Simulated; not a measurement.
One geometry of W(C(OH)H)(CO)5 (C6H2O6W), several levels of theory.

```yaml
crystal:
  periodic: [false, false, false]
  atoms:
    - {symbol: W, position_ang: [-0.041373, -0.046076, -0.429631]}
    - {symbol: C, position_ang: [-0.044755, -0.044084, 1.673935]}
    - {symbol: O, position_ang: [0.662940, 0.737747, 2.460332]}
    - {symbol: H, position_ang: [-0.673675, -0.735955, 2.276058]}
    - {symbol: H, position_ang: [0.501499, 0.559677, 3.399157]}
    - {symbol: C, position_ang: [-0.063120, -0.080620, -2.517707]}
    - {symbol: O, position_ang: [-0.070497, -0.094902, -3.661821]}
    - {symbol: C, position_ang: [2.029448, -0.008951, -0.425630]}
    - {symbol: O, position_ang: [3.172381, 0.021173, -0.406519]}
    - {symbol: C, position_ang: [-2.107779, -0.059996, -0.398295]}
    - {symbol: O, position_ang: [-3.252402, -0.072878, -0.370918]}
    - {symbol: C, position_ang: [0.009536, 2.023601, -0.432503]}
    - {symbol: O, position_ang: [0.046803, 3.166572, -0.421670]}
    - {symbol: C, position_ang: [-0.073020, -2.110313, -0.387929]}
    - {symbol: O, position_ang: [-0.095985, -3.254994, -0.356849]}
basis:
  gaussian: {orbitals: def2-TZVP, initial_orbitals: start.molden}
hamiltonian: {xc: pbe, dispersion: d4}
scf: {omitted_lower_state_checks: [starts]}
output: {orbitals: {seedname: orbitals}}
```

The file start.molden holds the orbitals of an earlier run on this structure, at another level or in another basis.

```sh
$ dft run in.yaml --threads 4 --pin off --events-out ev --progress --plain --max-ram 6963MiB
```

Shortened log:

```
Functional definition: PBE
2398 factors; their error is unknown
mean field evaluation 1: about -20353.5121 eV, gradient 1.6e1 eV
mean field evaluation 2: about -20353.8610 eV, gradient 3.9e-1 eV
mean field evaluation 4: about -20353.8417 eV, gradient 1.4e-3 eV
mean field -20353.84174851 eV, -747.9898879282 hartree, gradient 2.1e-5 eV, S^2 0.000000; 0 other end points of the search recorded, 0 dependent functions left out
reference -20353.84179953 eV, -747.9898898034 hartree; 50, 50 occupied and 374, 374 virtual orbitals, 2398 factors
Total energy: -20354.41975704 eV, -748.0111293499 hartree
Checks for a lower state left out: starts
```

It took 6.5 s on 4 threads of Arm Neoverse V2 on a shared host, peak host memory 0.94 GiB.

The first input with `hamiltonian: {xc: r2scan, dispersion: d4}` (abridged; 13 s):

```
Functional definition: r2SCAN
mean field -20364.09287043 eV, -748.3666097102 hartree, gradient 2.4e-5 eV, S^2 0.000000
Total energy: -20364.25079519 eV, -748.3724133384 hartree
Checks for a lower state left out: starts
```

First input, but with `gaussian: {orbitals: def2-SVP, initial_orbitals: start.molden}`, `hamiltonian: {xc: pbe0, dispersion: d4}` (abridged; 5 s):

```
Functional definition: PBE0
mean field -20328.97025853 eV, -747.0758775301 hartree, gradient 6.1e-5 eV, S^2 0.000000
Total energy: -20329.47563827 eV, -747.0944498928 hartree
Checks for a lower state left out: starts
```

First input, but with `hamiltonian: {xc: {name: B97M-V}}` (abridged; 29 s):

```
Functional definition: B97M-V
mean field -20368.60147439 eV, -748.5322978497 hartree, gradient 1.1e-5 eV, S^2 0.000000
Total energy: -20368.60154250 eV, -748.5323003527 hartree
Checks for a lower state left out: starts
```

First input, but with `gaussian: {orbitals: def2-SVP, initial_orbitals: start.molden}` (abridged; 3.1 s):

```
Functional definition: PBE
mean field -20331.75558318 eV, -747.1782363230 hartree, gradient 5.5e-5 eV, S^2 0.000000
Total energy: -20332.33360604 eV, -747.1994782714 hartree
Checks for a lower state left out: starts
```

The first input with `gaussian: {orbitals: def2-SVP, initial_orbitals: start.molden}`, `correlation: {method: mp2}` and without the key `hamiltonian` (abridged; 4.3 s):

```
Functional definition: HF
mean field -20229.63788315 eV, -743.4254800647 hartree, gradient 3.2e-6 eV, S^2 0.000000
12 core orbitals not correlated: weight in the atoms' cores, before any rotation towards them, 1.000 or more for the frozen orbitals, at most 0.000 for the correlated occupied ones
second order -61.25825354 eV of doubles, -0.00000000 eV of singles
Total energy: -20290.89613669 eV, -745.6766793601 hartree
Checks for a lower state left out: starts
```

As the first input, with `hamiltonian: {xc: {name: BHLYP}, dispersion: d4}` (abridged; 16 s):

```
Functional definition: BHLYP
mean field -20357.46758654 eV, -748.1231350184 hartree, gradient 1.9e-5 eV, S^2 0.000000
Total energy: -20358.25572172 eV, -748.1520984520 hartree
Checks for a lower state left out: starts
```

Geometry: PBE0-D4/def2-SVP.

In the def2 sets W takes a core potential; there is no spin–orbit coupling. Correlated methods freeze 12 core orbitals; core or outer-core shells of W are correlated, in sets that lack core-valence functions.
